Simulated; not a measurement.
A made-up structure of C2H4BCl, singlet:

```xyz
8
angstrom
B 0.6713 -0.8456 0.6388
C -0.2036 -0.3396 -0.2364
C -0.4340 1.1745 -0.3674
Cl -1.1045 -1.4293 -1.2545
H -1.1268 1.5760 -1.0619
H 0.1306 1.8082 0.2675
H 0.8619 -1.9737 0.7551
H 1.2641 -0.1236 1.3094
```

It is relaxed with PBE-D4/def2-SVP and then PBE0-D4/def2-TZVP. Atoms count as bonded within 1.22 times the sum of their covalent radii (H–H: 0.88 Å). The end point is not checked to be a true minimum.

Problem. Does its bonding change? (Judge from chemistry; the calculation decides.)

Solution. Computed: No: no bond forms or breaks.

Where it ends: The first stage lowers the energy by 1.56 eV in 6 steps. It ends as C₂H₄BCl ([BH2][C]([CH2])[Cl]):
```
atom    x (Å)    y (Å)    z (Å)
  B1   0.7352  -0.8465   0.7053
  C2  -0.2644  -0.2408  -0.2930
  C3  -0.4498   1.0796  -0.3906
 Cl4  -1.1827  -1.3001  -1.3274
  H5  -1.1489   1.5294  -1.0874
  H6   0.1230   1.7361   0.2539
  H7   0.9003  -2.0234   0.7923
  H8   1.3462  -0.0875   1.3975
```

Labels in which every atom is bracketed show which atoms are joined, not bond orders.

For scale, one of the runs: PBE0-D4/def2-TZVP relaxation, 154 basis functions, launched by `dft run in.yaml --threads 2 --pin off --events-out ev --progress --plain --max-ram 4352MiB`. Hardware: 2 CPU threads of an Intel Xeon 6975P-C, shared host. Wall time about 22 s.
